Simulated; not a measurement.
Correlation energies from several functionals, in hartree. Species: As [Ar] 3d10 4s2 4p3; Bh [Rn] 5f14 6d5 7s2; H 1s1; Li [He] 2s1; Br2+ [Ar] 3d10 4s2 4p3. Method: non-relativistic Kohn-Sham, exchange-only LDA, spin-polarised, spherical densities, point nucleus; computed with a radial shooting solver on a logarithmic mesh with Libxc functionals. Every spin shell is full or empty, so the densities are truly spherical. Functionals are evaluated on that one density, not self-consistently.

functional,As,Bh,H,Li,Br2+
PW92,-2.9243,-11.537,-0.021565,-0.14961,-3.0357
VWN5,-2.9384,-11.582,-0.021526,-0.15028,-3.0503
PZ,-2.9187,-11.548,-0.021704,-0.14898,-3.0298
Wigner,-1.6696,-5.7063,0,-0.10394,-1.6898
PBE,-1.5549,-6.9731,-0.0056618,-0.050541,-1.6068
PBEsol,-1.7819,-7.7572,-0.0075997,-0.063937,-1.8407
LYP,-1.5555,-5.9035,0,-0.053426,-1.6033
PW91,-1.6886,-7.4544,-0.0062563,-0.056606,-1.7487
OP (B88),-1.4948,-5.8148,0,-0.061564,-1.5424
TPSS,-1.5573,-6.9661,0,-0.048734,-1.6099
revTPSS,-1.5824,-7.0163,0,-0.051793,-1.6335
SCAN,-1.5683,-7.0485,0,-0.045711,-1.6142
r2SCAN,-1.5795,-7.0504,0,-0.045752,-1.6271

Cost: 5 timed runs behind this took 0.06 to 0.38 s of wall time each (median 0.19 s), on one thread (processor not recorded).
